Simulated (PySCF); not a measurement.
Two species compared at the same levels of theory.

First species: C4H12OSSi2.
SMILES: `C[C@@H](S[SiH3])C(=O)C[SiH3]`

Second species: C₇H₅NO.
SMILES: `N#COc1ccccc1`

Levels: PBE0/pcSseg-1 for dipole moment, HOMO energy, LUMO energy and HOMO–LUMO gap; GFN2-xTB for rotational constant A and rotational constant C. Geometries: GFN2-xTB. All species are isolated and taken at one optimised geometry, non-relativistic unless stated. Electronic properties by PySCF.

The conformers computed, where there is a choice (atom-mapped SMILES and torsion angles):
- `[CH3:1][C@@H:2]([S:3][SiH3:4])[C:5](=[O:6])[CH2:7][SiH3:8]`: C1–C2–S3–Si4 77°, C1–C2–C5–O6 -67°, C2–C5–C7–Si8 -91°
- `[N:1]#[C:2][O:3][c:4]1[cH:5][cH:6][cH:7][cH:8][cH:9]1`: C2–O3–C4–C5 180°

Values for the first species:

| Property | Result |
| --- | --- |
| Dipole moment | 3.81 D |
| HOMO energy | -6.80 eV |
| LUMO energy | -1.31 eV |
| HOMO–LUMO gap | 5.49 eV |
| Rotational constant A | 2.297 GHz |
| Rotational constant C | 0.601 GHz |

Question: Estimate the same properties for the second species, and the change in each.

Answer: 
| property | first | second | second less first |
| --- | --- | --- | --- |
| dipole moment | 3.81 D | 4.58 D | +0.77 D |
| HOMO energy | -6.80 eV | -7.60 eV | -0.80 eV |
| LUMO energy | -1.31 eV | -0.94 eV | +0.37 eV |
| HOMO–LUMO gap | 5.49 eV | 6.66 eV | +1.17 eV |
| rotational constant A | 2.297 GHz | 4.855 GHz | +2.558 GHz |
| rotational constant C | 0.601 GHz | 0.902 GHz | +0.301 GHz |

On the first: The dipole matches unit charges of opposite sign 0.79 Å apart (1 e·Å = 4.8032 D). A dipole of 3.81 D is allowed in C1, and pure rotational transitions are dipole-allowed.

On the second: The dipole matches unit charges of opposite sign 0.95 Å apart (1 e·Å = 4.8032 D).

Of two timed runs behind this (PBE0/pcSseg-1 NMR shielding; inputs of 14 to 20 atoms), the shorter took 18 s of wall time and the longer 31 s, on one thread of Intel Xeon 6975P-C (where recorded). Some hosts were shared with other jobs.
